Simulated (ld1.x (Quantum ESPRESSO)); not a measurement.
## Plane-wave convergence, TM semilocal potential for cerium

ld1.x (Quantum ESPRESSO) 7.5 input, shortened:

```
&input
   title='Ce', zed=58., rel=1, dft='PBE', iswitch=3,
   config='[Xe] 4f0 5d2 6s2 6p0'
 /
 &inputp
   pseudotype=1, tm=.true., lloc=1,
   nlcc=.false.
 /
4
5S  1  0   2.00   0.00  2.00  2.00  0.0
5D  3  2   2.00   0.00  2.15  2.15  0.0
4F  4  3   0.00   0.00  1.45  1.45  0.0
5P  2  1   6.00   0.00  1.50  1.50  0.0
 &test
   configts(1)='4f0 5s2 5p6 5d2 6s2 6p0'
 /
```

Occupied shells without a wave of their own: 6s. They enter only through the test configuration that unscreens the potential.

The pseudo-atom Hamiltonian at the reference potential is diagonalised in spherical Bessel functions j_l(qr) that vanish at 20 bohr, with q² up to the cutoff. All-electron valence levels (Ry): 5s -3.2254, 6s -0.2930, 5d -0.2993, 4f -0.8389, 5p -1.8953, 6p -0.1020.

**Question.** How do the lowest levels (Ry) of each channel move with the cutoff, and are there ghosts?

**Answer.**

```csv
cutoff (Ry),s #1,s #2,s #3,d #1,f #1,p #1,p #2,Σ f·Δε (mRy)
8,-3.0299,-0.2937,0.0007,-0.2681,0.0691,-1.8159,-0.0961,977.6
12,-3.1561,-0.3040,-0.0007,-0.2966,0.0690,-1.8231,-0.0976,604.0
18,-3.2109,-0.3150,-0.0024,-0.2989,0.0690,-1.8608,-0.0997,241.9
21,-3.2119,-0.3161,-0.0026,-0.2990,0.0690,-1.8760,-0.1008,146.5
30,-3.2165,-0.3164,-0.0027,-0.2992,0.0690,-1.8911,-0.1023,45.5
40,-3.2243,-0.3171,-0.0028,-0.2993,0.0689,-1.8917,-0.1023,24.8
50,-3.2249,-0.3174,-0.0028,-0.2993,0.0689,-1.8939,-0.1025,9.5
60,-3.2251,-0.3174,-0.0028,-0.2993,0.0687,-1.8949,-0.1025,3.3
70,-3.2254,-0.3174,-0.0028,-0.2993,0.0547,-1.8950,-0.1026,2.0
90,-3.2254,-0.3174,-0.0028,-0.2993,-0.4402,-1.8952,-0.1026,0.9
110,-3.2254,-0.3174,-0.0028,-0.2993,-0.7281,-1.8953,-0.1026,0.2
400,-3.2254,-0.3174,-0.0028,-0.2993,-0.8390,-1.8953,-0.1026,0.0
```

Result: no extra level below or beside the all-electron valence levels (s, d, f, p tested); the semilocal form is local in each channel, so this says nothing of the separable form that plane-wave codes build from it; 10 mRy is reached at 50 Ry and 1 mRy at 90 Ry.

The cutoffs count occupied waves only; the empty 4f level needs 160 Ry at the loose tolerance. The potential misses its own reference levels by up to 0.3 eV. 1 of 7 tests not solved or not reliable.

Cost: the calculation behind this took 2.2 s on one thread (processor not recorded).
